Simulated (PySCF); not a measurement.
Al2(mu-OMe)2(Cl)4 (C₂H₆Al₂Cl₄O₂), SMILES [Cl][Al]([O]C)[Cl].[O]([Al]([Cl])[Cl])C (of the two monomers; the molecule is their bridged dimer), neutral, multiplicity 1.

Coordinates come from a r2SCAN-D4/def2-SVP optimisation. The isomer is the one that the SMILES or the coordinates give; other isomers of the formula were not compared. One conformer was computed; it need not be the lowest.

Calculation: r2SCAN-D4/def2-SVP in PySCF 2.14.0.

Frequencies are harmonic and unscaled.

Computed normal modes with their intensities:
```
mode  ν (cm⁻¹)  IR (km/mol)  moving atoms (share of kinetic energy)
----  --------  -----------  --------------------------------------
1           38          2.4                          Cl 81 %, O 9 %
2           57          0.0                                 Cl 98 %
3           63          0.0                 C 46 %, Cl 33 %, H 20 %
4           76          4.9                 C 52 %, H 27 %, Cl 13 %
5           88          0.0                                  H 94 %
6           90          0.7                                  H 96 %
7          108          0.0                                 Cl 98 %
8          117          0.0                 C 38 %, Cl 32 %, H 23 %
9          133         25.3        Cl 44 %, Al 19 %, O 19 %, C 14 %
10         137          0.0                        Cl 66 %, Al 24 %
11         141         20.0                 Cl 56 %, C 23 %, H 11 %
12         181          0.4        C 35 %, Cl 23 %, H 21 %, Al 16 %
13         251          0.0                                  O 82 %
14         290          0.0                        Cl 69 %, Al 18 %
15         302          0.0                  Al 69 %, O 11 %, C 8 %
16         312         23.2                         O 67 %, Cl 25 %
17         427          0.0          C 39 %, O 32 %, Cl 18 %, H 8 %
18         434         19.7                Cl 63 %, O 21 %, Al 14 %
19         549        120.9                 Al 58 %, C 19 %, O 16 %
20         553          0.0                         O 75 %, Al 17 %
21         601          0.0                        Al 67 %, Cl 32 %
22         629        337.4                        Al 71 %, Cl 25 %
23         629          0.0                        Al 76 %, Cl 12 %
24         678        502.8                         O 50 %, Al 43 %
25        1078        539.8                          O 53 %, C 43 %
26        1134          0.0                          O 60 %, C 36 %
27        1175          0.0                          H 76 %, C 18 %
28        1175          2.2                          H 77 %, C 18 %
29        1204          0.0                          H 74 %, C 19 %
30        1205          8.5                          H 74 %, C 19 %
31        1461          1.4                           H 89 %, C 8 %
32        1464          0.0                           H 90 %, C 8 %
33        1472          0.0                                  H 97 %
34        1472         15.7                                  H 97 %
35        1478         12.4                                  H 96 %
36        1479          0.0                                  H 96 %
37        3044         73.1                                  H 98 %
38        3045          0.0                                  H 98 %
39        3160          0.0                          H 90 %, C 10 %
40        3160          7.9                          H 90 %, C 10 %
41        3163          0.0                          H 90 %, C 10 %
42        3164         13.1                          H 90 %, C 10 %
```
